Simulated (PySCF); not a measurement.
## Electron correlation in Rh (rhodium, neutral)

[Kr] 4d7 5s2, high-spin 4F determinant (an excited configuration). All numbers are calculated (PySCF 2.14, scalar relativity through the core potential, in def2-QZVPPD with the def2 core potential (28 electrons)). Frozen: 4s2 4p6; 9 electrons correlated.

```tsv
level	correlation energy (mhartree)
CCSD	-246.21
(T)	-10.89
CCSD(T)	-257.10
```

Diagnostics: T1 = 0.023, D1 = 0.0816, largest double amplitude 0.053.

Cost of the coupled-cluster step: of the order of 28 core-seconds, for 9 correlated electrons.

Iterations:

```
CC2 = 0
CCSD nocc = (np.int64(6), np.int64(3)), nmo = (84, 84)
frozen orbitals [[0, 1, 2, 3], [0, 1, 2, 3]]
max_cycle = 100
direct = 0
conv_tol = 1e-08
conv_tol_normt = 1e-06
diis_space = 8
diis_start_cycle = 0
Init t2, MP2 energy = -0.246041403059921
Init E_corr(UCCSD) = -0.246041403080606
cycle = 1  E_corr(UCCSD) = -0.240403543489913  dE = 0.00563785959  norm(t1,t2) = 0.0733963
cycle = 2  E_corr(UCCSD) = -0.244638714137852  dE = -0.00423517065  norm(t1,t2) = 0.0241088
cycle = 3  E_corr(UCCSD) = -0.245859801705973  dE = -0.00122108757  norm(t1,t2) = 0.0122384
cycle = 4  E_corr(UCCSD) = -0.246209857872322  dE = -0.000350056166  norm(t1,t2) = 0.00177484
cycle = 5  E_corr(UCCSD) = -0.246197717979161  dE = 1.21398932e-05  norm(t1,t2) = 0.000899862
cycle = 6  E_corr(UCCSD) = -0.246211407153263  dE = -1.36891741e-05  norm(t1,t2) = 0.000359812
cycle = 7  E_corr(UCCSD) = -0.246211723780903  dE = -3.1662764e-07  norm(t1,t2) = 0.00011423
cycle = 8  E_corr(UCCSD) = -0.246210719288405  dE = 1.0044925e-06  norm(t1,t2) = 4.84847e-05
cycle = 9  E_corr(UCCSD) = -0.246210840194087  dE = -1.20905682e-07  norm(t1,t2) = 1.47181e-05
cycle = 10  E_corr(UCCSD) = -0.246210816563353  dE = 2.36307342e-08  norm(t1,t2) = 4.72135e-06
cycle = 11  E_corr(UCCSD) = -0.246210799537795  dE = 1.70255575e-08  norm(t1,t2) = 1.41963e-06
cycle = 12  E_corr(UCCSD) = -0.246210777404705  dE = 2.21330902e-08  norm(t1,t2) = 3.84838e-07
cycle = 13  E_corr(UCCSD) = -0.2462107833512  dE = -5.94649457e-09  norm(t1,t2) = 1.06929e-07
UCCSD converged
E(UCCSD) = -109.9448391756539  E_corr = -0.2462107833511996
UCCSD(T) correction = -0.0108850402546624
```
